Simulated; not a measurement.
The numbers below are computed, except where a source is named.
All-electron atom: Cr3+ in [Ar] 3d3.

Level of theory: scalar-relativistic Kohn-Sham, revPBE, spin-unpolarised, spherical densities, finite nucleus; Fermi nuclear charge, rms radius 3.6452 fm (a radial shooting solver on a logarithmic mesh with Libxc functionals).

Energy parts (eV):
part                      energy
total                 -28536.496
kinetic                28827.951
electron-nucleus      -67274.988
Hartree                11208.271
exchange-correlation   -1297.730

Orbitals (lengths in bohr, moments of r in powers of bohr; r(max) is where P^2 peaks):
| orbital | occ. | eigenvalue (eV) | <r^2> | r(max) | <r> | <1/r> |
|---|---|---|---|---|---|---|
| 1s | 2 | -5921.103 | 0.005431 | 0.04160 | 0.06355 | 23.88 |
| 2s | 2 | -707.6961 | 0.1014 | 0.2434 | 0.2930 | 5.053 |
| 2p | 6 | -600.9995 | 0.08311 | 0.1978 | 0.2598 | 4.952 |
| 3s | 2 | -112.7359 | 0.9068 | 0.7729 | 0.8877 | 1.588 |
| 3p | 6 | -83.7122 | 1.031 | 0.7913 | 0.9379 | 1.460 |
| 3d | 3 | -39.0261 | 1.531 | 0.7944 | 1.107 | 1.164 |

The highest occupied level is 3d at -39.026 eV. The electron density at the nucleus is 1.152e+04 e/bohr^3 (large components only).

The run behind this took 0.07 s of wall time on one thread (processor not recorded).
